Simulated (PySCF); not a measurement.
Geometry (Å), X unknown:
```json
{"atom": "X1", "x": "0.02", "y": "-0.02", "z": "0.00"}
{"atom": "C2", "x": "0.01", "y": "-0.03", "z": "2.11"}
{"atom": "H3", "x": "-0.46", "y": "0.89", "z": "2.51"}
{"atom": "H4", "x": "1.03", "y": "-0.10", "z": "2.52"}
{"atom": "H5", "x": "-0.57", "y": "-0.89", "z": "2.49"}
{"atom": "C6", "x": "0.03", "y": "0.02", "z": "-2.12"}
{"atom": "H7", "x": "-1.00", "y": "0.00", "z": "-2.51"}
{"atom": "H8", "x": "0.56", "y": "-0.86", "z": "-2.53"}
{"atom": "H9", "x": "0.52", "y": "0.92", "z": "-2.50"}
```

Total charge 0, multiplicity 1, PBE0-D3(BJ)/def2-SVP geometry.

GIAO shieldings of the other atoms, PBE0, dyall-v2z on X and pcJ-1 elsewhere, two-component X2C with screened spin–orbit coupling, gas phase (PySCF).

```json
{"atoms": "C2/C6", "spin-free (ppm)": "196.1", "with spin–orbit (ppm)": "189.3"}
{"atoms": "H3/H4/H5/H7/H8/H9", "spin-free (ppm)": "31.67", "with spin–orbit (ppm)": "31.60"}
```

The difference holds spin–orbit coupling.

**Question.** What is X, and roughly what is its own shielding with spin–orbit coupling?

**Answer.** X is cadmium (Cd); σ = 3853 ppm at X1. The compound is `[CH3][Cd][CH3]`, C2H6Cd.

Run times: of two timed runs behind this (PBE0/pcJ-1 Cd:dyall-v2z NMR shielding; inputs of 9 atoms), the shorter took 28 s of wall time and the longer 89 s, on one thread of Arm Neoverse V2. The hosts were shared with other jobs.
